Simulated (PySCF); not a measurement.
## Computed properties of 1,2-dichlorocyclobutene (C4H4Cl2), SMILES C1C(=C(Cl)C1)Cl

1,2-dichlorocyclobutene (C4H4Cl2), SMILES ClC1=C(Cl)CC1. Coordinates come from a B3LYP-D3(BJ)/def2-SVP optimisation. One conformer was computed; it need not be the lowest. All values are computed for the isolated molecule unless a solvent is named; none is compared with measurement here.

**Structure.** The optimised structure has C2v symmetry. All 24 harmonic modes at B3LYP-D3(BJ)/def2-SVP (PySCF) are real, so it is a minimum. With heavy atoms numbered as in [Cl:1][C:2]1=[C:3]([Cl:4])[CH2:5][CH2:6]1, the shortest bond between them is C2–C3 at 1.344 Å and the longest Cl1–C2 at 1.714 Å.

**Vibrations.** The strongest infrared lines (harmonic, unscaled, degenerate partners summed) lie at 951 cm⁻¹ (110 km/mol, C 90 %), 1267 cm⁻¹ (63 km/mol, C 59 %, H 41 %), 1701 cm⁻¹ (52 km/mol, C 97 %). The softest mode is at 150 cm⁻¹ and the zero-point energy is 43.1 kcal/mol.

**Electronic structure.** HF/def2-TZVP (PySCF) places the frontier levels at -9.44 and 3.76 eV, a gap of 13.20 eV, and gives a dipole moment of 2.30 D and a mean polarisability of 67.7 bohr³. PBE/def2-TZVP (PySCF) at the same geometry gives -5.82 and -1.09 eV, so its gap is 8.47 eV narrower. An orbital gap is neither the optical nor the fundamental gap.

**Excitations.** TDA-PBE0/def2-SVPD (PySCF) has S1 at 6.21 eV (200 nm, f = 0.001, dark); the most intense of the 10 singlets computed lies at 6.68 eV (f = 0.41). T1 (TDA) is at 3.94 eV, 2.27 eV under S1. TDA-PBE/def2-SVPD (PySCF) puts S1 at 5.69 eV. No vertical singlet excitation falls in the visible range (under 3.1 eV).

**NMR.** GIAO shifts at KT2/pcSseg-1 (PySCF) (non-relativistic, atoms alike by connectivity averaged): ¹³C from 40.7 to 129.6 ppm against TMS; ¹H at 3.0 ppm against TMS. Without spin–orbit terms, shifts of atoms bonded to Cl or Br come out too high.
